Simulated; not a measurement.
Problem. These are the eigenvalues of the occupied orbitals of an atom or ion with whole-number occupations (Ry). All-electron calculation, Dirac Kohn-Sham, PBE, spin-unpolarised, spherical densities, finite nucleus; Fermi nuclear charge, rms radius of each element as measured or else 0.836 A^(1/3) + 0.57 fm. Program: a radial shooting solver on a logarithmic mesh with Libxc functionals.

| orbital | eigenvalue |
|---|---|
| 1s1/2 | -7041.651 |
| 2s1/2 | -1283.557 |
| 2p1/2 | -1235.403 |
| 2p3/2 | -1044.319 |
| 3s1/2 | -320.5282 |
| 3p1/2 | -298.5643 |
| 3p3/2 | -255.4829 |
| 3d3/2 | -219.4883 |
| 3d5/2 | -210.4267 |
| 4s1/2 | -82.90875 |
| 4p1/2 | -73.23962 |
| 4p3/2 | -62.47047 |
| 4d3/2 | -46.73766 |
| 4d5/2 | -44.72703 |
| 4f5/2 | -24.22191 |
| 4f7/2 | -23.74196 |
| 5s1/2 | -23.12362 |
| 5p1/2 | -19.61837 |
| 5p3/2 | -17.33299 |
| 5d3/2 | -12.17882 |
| 5d5/2 | -11.84270 |

Which element is it, and in what charge state? The configuration may be excited. Open shells, if any, fill j = l - 1/2 first.

Solution. Z = 85, astatine, charge +9: At9+ in [Xe] 4f14 5d8. The list shows which subshells hold electrons but not how many an open one holds; the 1s level, -3520.8 hartree, gives Z - s = 83.9 by -(Z - s)^2/2, which with screening and relativity narrows Z to a few neighbours, and the depths of the outer levels then fix element, charge and occupations together.

Time and hardware: the run behind this took 0.17 s of wall time on one thread (processor not recorded).
